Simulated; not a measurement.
Bi, configuration [Hg] 6p3. Method: Dirac Kohn-Sham, LDA (Slater exchange, Perdew-Wang correlation), spin-unpolarised, spherical densities, finite nucleus; open shells fill j = l - 1/2 first; Fermi nuclear charge, rms radius 5.5211 fm; computed with a radial shooting solver on a logarithmic mesh with Libxc functionals.

X-ray form factor f0, the Fourier transform of the density (f0(0) = 83):

sin(theta)/lambda (1/angstrom),f0 (electrons)
0.05,81.710
0.1,78.468
0.15,74.397
0.2,70.211
0.25,66.183
0.3,62.384
0.4,55.529
0.5,49.661
0.6,44.700
0.8,36.855
1,30.776
1.25,24.809
1.5,20.457
2,15.527

The calculation behind this took 0.19 s of wall time on one thread (processor not recorded).
